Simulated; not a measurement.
# 1,2-elimination

Start structure (CH$_{5}$ClGaN, singlet), relaxed at PBE0-D4/def2-TZVP:

| atom | x (Å) | y (Å) | z (Å) |
| --- | --- | --- | --- |
| Ga1 | 0.0409 | 0.2914 | 0.4687 |
| N2 | 1.8156 | -0.0326 | 0.4394 |
| C3 | -1.3066 | -0.2907 | -0.8090 |
| H4 | -0.8666 | -0.8822 | -1.6125 |
| Cl5 | -0.5445 | 1.4796 | 2.1741 |
| H6 | 2.2865 | -0.5664 | -0.2700 |
| H7 | 2.4419 | 0.3110 | 1.1470 |
| H8 | -1.8048 | 0.5797 | -1.2394 |
| H9 | -2.0623 | -0.8899 | -0.2983 |

The step: CH₅ClGaN ([CH3][Ga]([NH2])[Cl]) → CH₂ClGa ([CH2][Ga][Cl]) + NH₃ (still joined by a long Ga–N bond); bonds formed: N2–H4; bonds broken: C3–H4; bonds weakened to dative contacts: Ga1–N2. Computed with an electronic-structure code (basis: def2-TZVPP and def2-QZVPP); correlated methods freeze the cores. Filled d shells of the heavier atoms are correlated. The def2 sets are not built for correlating such inner shells, so the correlated values are less sure here. Extrapolation: Hartree–Fock as exp(−7.88 √X), correlation as X^−2.97. Energies below are by CCSD(T) at an estimated basis limit (MP2 extrapolated from triple and quadruple zeta, plus CCSD(T) − MP2 in triple zeta).

(1) What are the electronic barrier and the energy of the step, from the start structure to the end structure? (An estimate is asked for; the value comes from the calculation.)

The T1 diagnostic stays at or below 0.014. The restricted Hartree–Fock reference is unstable towards an unrestricted one at one or more of these structures.

Results:

(1) By the calculation: Barrier 3.083 eV; step energy 2.094 eV (uphill); reverse barrier, their difference, 0.989 eV. Barrier and step energy count from the start structure, the reverse barrier from the end structure.

The saddle point: One imaginary mode of 1508i cm⁻¹.
```csv
pair,start (Å),saddle (Å),end (Å)
N2–H4,3.48,1.26,1.01
Ga1–N2,1.80,2.03,2.11
C3–H4,1.09,1.54,3.16
```

Zero-point energy (harmonic, PBE0-D4): ZPE is 1.702 eV at the start and 1.579 eV at the saddle, so the barrier goes from 3.083 to 2.959 eV.

Labels in which every atom is bracketed show which atoms are joined, not bond orders.

For scale, one of the runs: CCSD(T)/def2-TZVPP, 222 basis functions, launched by `dft run in.yaml --threads 4 --pin off --events-out ev --progress --plain --max-ram 9574MiB`. The run took 3 min on 4 CPU threads of an Arm Neoverse N1 (shared host), with 3.5 GiB of host memory at its peak.
